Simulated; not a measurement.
Consider the homolysis of the B–C bond: `B[CH2][GeH2][Cl]` → `[BH2]`• + `[CH2][GeH2][Cl]`•.

Isolated molecules relaxed with PBE0-D4/def2-TZVP; ΔE leaves out vibrations. CCSD(T)/CBS is the MP2 limit (def2-TZVPP, def2-QZVPP) plus CCSD(T) − MP2 in def2-TZVPP, frozen cores. This one scheme is used for every species. DFT in def2-TZVPP. B3LYP here is the variant with VWN-RPA as its local correlation; programs differ in this. Open shells (•) are unrestricted, without spin–orbit coupling. For Ge outer-core shells are correlated without core-valence functions, which leaves a few kJ/mol of doubt a bond. Scalar relativity is left out up to krypton. One conformer a species, not always the lowest.

```tsv
level	ΔE (eV)	difference from CCSD(T)/CBS
LDA (SPW92)	5.59	0.67
PBE-D4	4.90	-0.02
revPBE-D4	4.75	-0.17
B3LYP-D4	4.75	-0.17
r2SCAN0-D4	4.61	-0.31
PBE	4.83	-0.09
BHLYP	4.57	-0.35
CAM-B3LYP	4.73	-0.19
LC-ωPBE	4.71	-0.21
HF/CBS(def2)	3.50	-1.42
CCSD(T)/CBS	4.92	0
```

**Question.** What do rigid-rotor, harmonic-oscillator terms from PBE0-D4/def2-TZVP frequencies (298.15 K, 1 bar) make of the CCSD(T)/CBS value? (Best estimate.)

**Answer.** The program gave: ΔZPE = -0.29 eV, ΔH = +4.70 eV, ΔS = 166 J/(mol·K), ΔG = +4.19 eV. Open shells count their whole term as degenerate. Modes under 50 cm⁻¹ make the entropy rough.

Largest T1 diagnostic among the species: 0.011.

From PBE to PBE0 (25 % exact exchange), in def2-TZVPP and without D4, ΔE moves by −0.05 eV: exact exchange takes away binding that semilocal exchange gives to molecules. In def2-TZVPP, CCSD(T) changes the Hartree–Fock value by +1.31 eV (the triples alone add +0.12 eV) and MP2 changes it by +1.48 eV; breaking electron pairs costs correlation energy, which Hartree–Fock lacks.

CCSD(T)/CBS has its own doubt, a few kJ/mol and more with outer-core shells, so smaller differences from it don't rank the levels.

Wall-clock times of runs on species here (3 to 10 atoms): revPBE-D4/def2-TZVPP single point (3 runs), 1 to 6 s each; PBE0-D4/def2-TZVPP single point (3 runs), 0.81 to 3.6 s each; PBE0-D4/def2-TZVP relaxation (3 runs), 2.3 to 55 s each; CCSD(T)/def2-TZVPP single point (3 runs), 1.4 s to 2.6 min each. They ran on 2 to 4 threads of various AMD EPYC and Arm Neoverse processors (where recorded). Some hosts were shared with other jobs. The program was a development build.
